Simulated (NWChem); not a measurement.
```tsv
	SMILES	formula	geometry optimised at
A	C=CCC=C	C5H8	PBE0/def2-SVP
B	S[Se]Cl	HSeSCl	PBE-D3(BJ)/def2-SVP
C	CC[SiH](F)Cl	C2H6ClFSi	PBE-D3(BJ)/def2-SVP
D	[CH3][Ga]([CH3])[AsH2]	C2H8AsGa	B3LYP/6-31G* (spherical d)
```

**Question.** Rank by dipole moment, lowest first, as NWChem gives it at TPSS/3-21G. Flexible species stand in one conformer each, which need not be the lowest.

**Answer.** A (0.25 D), D (1.77 D), B (2.43 D), C (2.90 D)
